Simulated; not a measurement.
Reactions of `BC(F)[SiH2]F`.

Program: an electronic-structure code. Geometries: PBE0-D4/def2-TZVP. ΔE: electronic, gas phase. CCSD(T)/CBS adds triple-zeta CCSD(T) − MP2 to the extrapolated MP2 energy (def2 sets, frozen cores). This one scheme is used for every species. Functionals use def2-TZVPP. For Se outer-core shells are correlated without core-valence functions, which leaves a few kJ/mol of doubt a bond. Scalar relativity is left out up to krypton. Each species was taken in one conformer, which may not be the lowest.

```tsv
reaction	ωB97M-V (eV)	CCSD(T)/CBS(def2) (eV)
`BC(F)[SiH2]F` + `CN[SiH2]N` → `BN(C)[SiH2]N` + `FC[SiH2]F`	-1.28	-1.30
`BC(F)[SiH2]F` + H₂S → `F[SiH2]C(F)S` + BH₃	0.67	0.62
`BC(F)[SiH2]F` + `C#CO` → `BC(F)OC#C` + `F[SiH3]`	0.76	0.71
`BC(F)[SiH2]F` + `CC(O)[SeH]` → `B[Se]C(C)O` + `FC[SiH2]F`	-0.89	-0.99
`BC(F)[SiH2]F` + `C=CCN` → `BNCC=C` + `FC[SiH2]F`	-1.49	-1.51
`BC(F)[SiH2]F` + `NCS` → `BNCS` + `FC[SiH2]F`	-1.44	-1.46
`BC(F)[SiH2]F` + `C=NC` → `BC(F)CN=C` + `F[SiH3]`	0.40	0.35
`BC(F)[SiH2]F` + H–F → `BF` + `FC[SiH2]F`	-1.29	-1.26
`BC(F)[SiH2]F` + `C=C(N)O` → `BOC(=C)N` + `FC[SiH2]F`	-1.06	-1.12
```

Largest T1 diagnostic: 0.014, for `BOC(=C)N`.

Wall-clock times of runs on species here (2 to 14 atoms): PBE0-D4/def2-TZVPP single point (22 runs), 0.15 to 4.2 s each; CCSD(T)/def2-TZVPP single point (22 runs), 0.25 s to 6.4 min each. They ran on 2 to 4 threads of various AMD EPYC, Arm Neoverse and Intel Xeon processors (where recorded). Some hosts were shared, so the times are rough. The program was a development build.
